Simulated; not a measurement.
Sg II, configuration [Rn] 5f14 6d3 7s2. All-electron calculation, Dirac Kohn-Sham, PBEsol, spin-unpolarised, spherical densities, point nucleus; open shells fill j = l - 1/2 first. Program: a radial shooting solver on a logarithmic mesh with Libxc functionals.

Unscreened Slater integrals over Kohn-Sham orbitals (eV). Large and small components are both included. Empty in this configuration: 6d5/2.

integral,value
"F0(6d3/2,6d3/2)",11.780
"F2(6d3/2,6d3/2)",6.1522
"F0(6d3/2,7s1/2)",9.7849
"G2(6d3/2,7s1/2)",3.5901
"F0(6d3/2,5f7/2)",14.879
"F2(6d3/2,5f7/2)",4.4167
"G3(6d3/2,5f7/2)",1.5785
"G5(6d3/2,5f7/2)",1.2203
"F0(6d3/2,5f5/2)",14.928
"F2(6d3/2,5f5/2)",4.3004
"G1(6d3/2,5f5/2)",1.7873
"G3(6d3/2,5f5/2)",1.4644
"F0(6d3/2,6d5/2)",11.349
"F2(6d3/2,6d5/2)",5.8967
"G2(6d3/2,6d5/2)",5.8721
"G4(6d3/2,6d5/2)",3.8721
"F0(7s1/2,7s1/2)",8.7713
"F0(7s1/2,5f7/2)",11.153
"G3(7s1/2,5f7/2)",0.51904
"F0(7s1/2,5f5/2)",11.176
"G3(7s1/2,5f5/2)",0.49586
"F0(7s1/2,6d5/2)",9.5672
"G2(7s1/2,6d5/2)",3.9013
"F0(5f7/2,5f7/2)",28.120
"F2(5f7/2,5f7/2)",14.118
"F4(5f7/2,5f7/2)",9.3095
"F6(5f7/2,5f7/2)",6.8750
"F0(5f7/2,5f5/2)",28.500
"F2(5f7/2,5f5/2)",14.311
"F4(5f7/2,5f5/2)",9.4404
"G2(5f7/2,5f5/2)",14.277
"G4(5f7/2,5f5/2)",9.4221
"G6(5f7/2,5f5/2)",6.9610
"F0(5f7/2,6d5/2)",13.973
"F2(5f7/2,6d5/2)",3.8489
"F4(5f7/2,6d5/2)",1.8759
"G1(5f7/2,6d5/2)",1.5389
"G3(5f7/2,6d5/2)",1.2684
"G5(5f7/2,6d5/2)",0.98871
"F0(5f5/2,5f5/2)",28.896
"F2(5f5/2,5f5/2)",14.525
"F4(5f5/2,5f5/2)",9.5899
"F0(5f5/2,6d5/2)",14.013
"F2(5f5/2,6d5/2)",3.7410
"F4(5f5/2,6d5/2)",1.7947
"G1(5f5/2,6d5/2)",1.3901
"G3(5f5/2,6d5/2)",1.1730
"G5(5f5/2,6d5/2)",0.92153
"F0(6d5/2,6d5/2)",10.967
"F2(6d5/2,6d5/2)",5.7094
"F4(6d5/2,6d5/2)",3.7585

Time and hardware: the calculation behind this took 0.32 s (wall time) on one thread of Arm Neoverse N1. The host was shared with other jobs, which can slow a run.
